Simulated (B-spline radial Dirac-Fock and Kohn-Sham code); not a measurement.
**Form factor and incoherent scattering function of Re⁶²⁺**

System: the Re⁶²⁺ ion, configuration 1s2 2s2 2p6 3s2 3p1.

Input of the calculation (task.json; shells as n, l, electrons):

```json
{"items": [{
  "Z": 75,
  "q": 62,
  "cfg": [[1, 0, 2], [2, 0, 2], [2, 1, 6], [3, 0, 2], [3, 1, 1]],
  "A": 187,
  "rrms": 5.3698,
  "do": ["scatter"],
  "s": [0.0, 0.08, 0.09, 0.11, 0.14, 0.17, 0.21, 0.25, 0.31, 0.38, 0.46, 0.56, 0.69, 0.84, 1.03, 1.26, 1.54, 1.88, 2.3, 2.81, 3.43, 4.2, 5.13],
  "pz": [0, 0.1, 0.2, 0.3, 0.4, 0.5, 0.6, 0.8, 1.0, 1.2, 1.4, 1.6, 1.8, 2.0, 2.5, 3.0, 4.0, 5.0, 7.0, 10.0, 15.0, 20.0, 30.0, 40.0, 60.0, 100.0],
  "hv_scatter": [1000, 2000, 5000, 8047.8, 10000, 30000, 100000, 500000]
}]}
```

Command: `python xray_run.py task.json out`

Calculated with an atomic code on a B-spline grid, using relativistic Hartree-Fock (Dirac-Fock) wave functions, averaged over the configuration. f₀ is the Fourier transform of the spherical electron density, S the Waller-Hartree incoherent function, and s = sin θ/λ. The electron scattering factor follows from the Mott-Bethe formula f_e = 0.023934 Å⁻¹·(Z − f₀)/s².

```
s (Å⁻¹)      f₀      S  f_e (Å)
      0  13.000  0.000        –
   0.08  12.993  0.011  231.888
   0.09  12.991  0.014  183.226
   0.11  12.986  0.020  122.665
   0.14  12.977  0.033   75.737
   0.17  12.967  0.049   51.374
   0.21  12.949  0.074   33.676
   0.25  12.928  0.105   23.770
   0.31  12.889  0.160   15.469
   0.38  12.834  0.238   10.304
   0.46  12.759  0.345    7.040
   0.56  12.646  0.503    4.759
   0.69  12.470  0.742    3.143
   0.84  12.231  1.059    2.129
   1.03  11.880  1.502    1.424
   1.26  11.397  2.072    0.959
   1.54  10.757  2.765    0.648
   1.88   9.949  3.549    0.441
    2.3   8.979  4.389    0.299
   2.81   7.924  5.246    0.203
   3.43   6.861  6.143    0.139
    4.2   5.812  7.140    0.094
   5.13   4.776  8.198    0.064
```

f₀ starts at the number of electrons, 13, and has fallen to half at s ≈ 3.70 Å⁻¹. The sum of ⟨r²⟩ over the electrons is 0.1576 bohr². For an ion f_e diverges as s goes to zero, because of the net charge.
